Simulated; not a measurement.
Species: Tc+. Configuration: [Kr] 4d5 5s1. Calculated with a radial shooting solver on a logarithmic mesh with Libxc functionals: scalar-relativistic Kohn-Sham, exchange-only B88, spin-unpolarised, spherical densities, finite nucleus; Fermi nuclear charge, rms radius 4.4112 fm.

Unscreened Slater integrals over Kohn-Sham orbitals (eV).

integral     value
F0(5s,5s)   7.9877
F0(5s,4d)   9.5890
G2(5s,4d)   1.9936
F0(5s,4p)   10.078
G1(5s,4p)  0.66021
F0(5s,4s)   10.176
G0(5s,4s)  0.42240
F0(4d,4d)   14.722
F2(4d,4d)   7.2229
F4(4d,4d)   4.6702
F0(4d,4p)   17.082
F2(4d,4p)   8.1401
G1(4d,4p)   10.053
G3(4d,4p)   6.0965
F0(4d,4s)   17.635
G2(4d,4s)   7.1453
F0(4p,4p)   20.906
F2(4p,4p)   10.964
F0(4p,4s)   21.931
G1(4p,4s)   14.847
F0(4s,4s)   23.140

Derived for the open shells (J is the average intra-shell exchange parameter used in DFT+U). 4d: Racah B = F2/49 - 5 F4/441 = 0.09446 eV, C = 35 F4/441 = 0.3707 eV, C/B = 3.92, F4/F2 = 0.647, J = (F2 + F4)/14 = 0.8495 eV.

Cost: the calculation behind this took 0.06 s of wall time on one thread (processor not recorded).
